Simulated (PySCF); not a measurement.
Geometry:
```csv
atom,x (Å),y (Å),z (Å)
B1,-0.502,-1.041,-1.744
O2,-0.454,-0.968,-0.163
C3,-0.006,-0.020,0.490
C4,-0.030,-0.111,1.975
C5,0.545,1.179,-0.180
H6,0.992,0.007,2.370
H7,-0.623,0.722,2.385
H8,-0.453,-1.070,2.297
H9,-0.224,1.579,-0.864
H10,1.361,0.856,-0.849
H11,0.890,1.944,0.525
H12,0.666,-0.926,-2.110
H13,-1.180,-0.076,-2.092
H14,-1.000,-2.120,-1.997
```

Geometry: PBE0-D3(BJ)/def2-SVP; GIAO absolute shieldings from PySCF 2.14, gas phase, non-relativistic, averaged over equivalent atoms.

At PBE0/pcSseg-1 (130 basis functions, 38 s wall time on 1 thread of an AMD EPYC, shared host):
```json
{"atoms": "B1", "σ (ppm)": "108.1"}
{"atoms": "O2", "σ (ppm)": "-188.9"}
{"atoms": "C3", "σ (ppm)": "-43.1"}
{"atoms": "C4/C5", "σ (ppm)": "153.7"}
{"atoms": "H12/H13/H14", "σ (ppm)": "28.09"}
{"atoms": "H6/H7/H8/H9/H10/H11", "σ (ppm)": "28.73"}
```

Predict the values at KT2/pcSseg-1 on the same geometry.

Results:


```csv
atoms,σ at KT2/pcSseg-1,change
B1,106.6,-1.5
O2,-167.0,+21.9
C3,-26.3,+16.8
C4/C5,153.7,+0.0
H12/H13/H14,27.85,-0.24
H6/H7/H8/H9/H10/H11,28.71,-0.02
```

The largest change is at O2 (oxygen bonded to C, B). Cost: 130 basis functions, 43 s wall time on 1 thread of an AMD EPYC, shared host.
